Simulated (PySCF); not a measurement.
**Substituent effects on chemical shifts**

Parent skeleton `[SiH3:1][CH:2]([SiH3:3])[SiH3:4]`; one hydrogen on atom 1 is replaced by X. Hydrogens on one atom are averaged.

Relativity neglected, no solvent model, one computed conformer, rapidly exchanging positions averaged. PBE0/pcSseg-1 with gauge-including orbitals; geometry from PBE0-D3(BJ)/def2-SVP; PySCF 2.14.0 with density-fitted response routines.

Referencing at the same level of theory: TMS for 29Si (351.99 ppm), 13C (184.41 ppm), 1H (31.27 ppm).

Parent (X = H): Si1 -61.7, C2 -24.1, Si3/Si4 -61.7, H(Si1) 4.05, H(C2) -0.95, H(Si3)/H(Si4) 4.05 ppm. Effects are Δδ = δ(X) − δ(H), positive for deshielding.

Problem. Give Δδ (ppm) for X = SCH3, CF3, OGeH3, COCH3, N-pyrrolidinyl, CH3, CONMe2, NHCHO, CH2NH2.

Solution. 
```tsv
X	SMILES	Si1	C2	Si3/Si4	H(Si1)	H(C2)	H(Si3)/H(Si4)
SCH3	CS[SiH2]C([SiH3])[SiH3]	+48.7	+1.5	-3.2	+0.68	+0.43	-0.03
CF3	FC(F)(F)[SiH2]C([SiH3])[SiH3]	+24.9	-1.0	-1.6	+0.19	+0.39	+0.05
OGeH3	[SiH3]C([SiH3])[SiH2][O][GeH3]	+45.9	+10.8	-2.7	+1.14	-0.21	+0.10
COCH3	CC(=O)[SiH2]C([SiH3])[SiH3]	+11.9	-4.6	-1.0	+0.47	-0.01	-0.02
N-pyrrolidinyl	[SiH3]C([SiH3])[SiH2]N1CCCC1	+32.0	+5.6	-7.7	+0.70	+0.60	-0.14
CH3	C[SiH2]C([SiH3])[SiH3]	+27.4	+4.4	-2.6	+0.13	-0.08	-0.02
CONMe2	CN(C)C(=O)[SiH2]C([SiH3])[SiH3]	+14.6	-3.1	-1.4	+0.55	+0.30	-0.02
NHCHO	O=CN[SiH2]C([SiH3])[SiH3]	+29.4	+2.6	-6.1	+0.63	+1.46	-0.10
CH2NH2	NC[SiH2]C([SiH3])[SiH3]	+30.6	-0.2	-1.5	+0.21	+0.02	+0.05
```

Problem. Which position responds most, and to which substituents?

Solution. Si1: from +11.9 ppm with COCH3 to +48.7 ppm with SCH3.

Time and hardware: 10 timed runs behind this (PBE0/pcSseg-1 NMR shielding; inputs of 14 to 26 atoms) took 9.8 to 92 s of wall time each (median 51 s), on one thread of various Arm Neoverse processors (where recorded). Some hosts were shared, so the times are rough.
